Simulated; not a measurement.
All-electron atom: Hs2+ in [Rn] 5f14 6d5 7s1.

Calculated with a radial shooting solver on a logarithmic mesh with Libxc functionals: scalar-relativistic Kohn-Sham, LDA (Slater exchange, Perdew-Wang correlation), spin-unpolarised, spherical densities, point nucleus; hard spherical wall at 4 bohr.

Energy parts (hartree):
part                        energy
total                  -42603.1442
kinetic                 55418.8765
electron-nucleus      -112680.6994
Hartree                 15275.8342
exchange-correlation     -617.1555

Orbitals (lengths in bohr, moments of r in powers of bohr):
| orbital | occ. | eigenvalue (hartree) | <r^4> | <r^2> |
|---|---|---|---|---|
| 1s | 2 | -6432.927 | 7.711e-08 | 0.0001582 |
| 2s | 2 | -1286.996 | 9.641e-06 | 0.002315 |
| 2p | 6 | -986.1260 | 0.00001109 | 0.002342 |
| 3s | 2 | -341.4514 | 0.0003425 | 0.01502 |
| 3p | 6 | -260.8859 | 0.0004879 | 0.01765 |
| 3d | 10 | -209.2654 | 0.0003893 | 0.01499 |
| 4s | 2 | -95.69896 | 0.006467 | 0.06737 |
| 4p | 6 | -69.64944 | 0.01022 | 0.08410 |
| 4d | 10 | -49.99974 | 0.01244 | 0.09066 |
| 4f | 14 | -31.17964 | 0.01164 | 0.08294 |
| 5s | 2 | -24.21705 | 0.09664 | 0.2638 |
| 5p | 6 | -15.64066 | 0.1749 | 0.3520 |
| 5d | 10 | -8.61996 | 0.3126 | 0.4600 |
| 5f | 14 | -2.18972 | 1.015 | 0.7566 |
| 6s | 2 | -4.50555 | 1.913 | 1.163 |
| 6p | 6 | -2.35340 | 5.096 | 1.867 |
| 6d | 5 | -0.75860 | 18.41 | 3.599 |
| 6f | 0 | 0.29580 | 47.78 | 6.266 |
| 7s | 1 | -0.75534 | 35.52 | 5.308 |
| 7p | 0 | -0.19837 | 51.40 | 6.471 |
| 7d | 0 | 0.58023 | 60.03 | 6.730 |

The highest occupied level is 7s at -20.554 eV. The density falls to 0.001 e/bohr^3 at r = 3.55 bohr.

Run time: the run behind this needed 0.28 s of wall time on one thread (processor not recorded).
